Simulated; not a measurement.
Reactions of C₅H₁₀O, SMILES `CC(=O)C(C)C`.

Calculated with an electronic-structure code (gas phase, PBE0-D4/def2-TZVP geometries, no zero-point term in ΔE). CBS: MP2 limit from def2 TZ/QZ plus the TZ coupled-cluster correction, frozen cores. This one scheme is used for every species. DFT in def2-TZVPP. def2 core potentials past Kr. For Ge, In outer-core shells are correlated without core-valence functions, which leaves a few kJ/mol of doubt a bond. Scalar relativity is left out up to krypton. Each species was taken in one conformer, which may not be the lowest.

```csv
reaction,CCSD(T)/CBS(def2) (kJ/mol)
`CC(=O)C(C)C` + `O[SiH2]F` → `CC(=O)O[SiH2]F` + propane,-26
`CC(=O)C(C)C` + `OB(S)Cl` → `CC(C)OB(S)Cl` + acetaldehyde,?
`CC(=O)C(C)C` + `N[SiH2][SiH2]N` → `C[SiH](N)[SiH2]N` + `CC(C)C=O`,-20
`CC(=O)C(C)C` + `C[O][In]([OH])[SH]` → `C[O][In]([SH])[O]C(C)C` + acetaldehyde,54
`CC(=O)C(C)C` + `O[SiH2][SiH3]` → `CO[SiH2][SiH3]` + `CCC(C)=O`,52
`CC(=O)C(C)C` + `C[Si](N)(O)Cl` → `CO[Si](C)(N)Cl` + `CC(C)C=O`,79
`CC(=O)C(C)C` + `[OH][GeH]([OH])[Cl]` → `C[O][GeH]([OH])[Cl]` + `CCC(C)=O`,?
`CC(=O)C(C)C` + dimethylamine → dimethylacetamide + propane,-57
```

(1) Fill in the missing values. (An estimate is asked.)

Largest T1 diagnostic: 0.016, for `C[O][In]([OH])[SH]`.

Answers

(1) The program gave: `CC(=O)C(C)C` + `OB(S)Cl` → `CC(C)OB(S)Cl` + acetaldehyde: +51.3 kJ/mol; `CC(=O)C(C)C` + `[OH][GeH]([OH])[Cl]` → `C[O][GeH]([OH])[Cl]` + `CCC(C)=O`: +55.8 kJ/mol.

Wall-clock times of runs on species here: PBE0-D4/def2-TZVP vibrational analysis (15 runs), 21 s to 5.4 min each. They ran on 2 to 4 threads of various AMD EPYC, Arm Neoverse and Intel Xeon processors (where recorded), plus one NVIDIA H100 GPU for one of the runs. Some shared hosts and GPUs; development build.
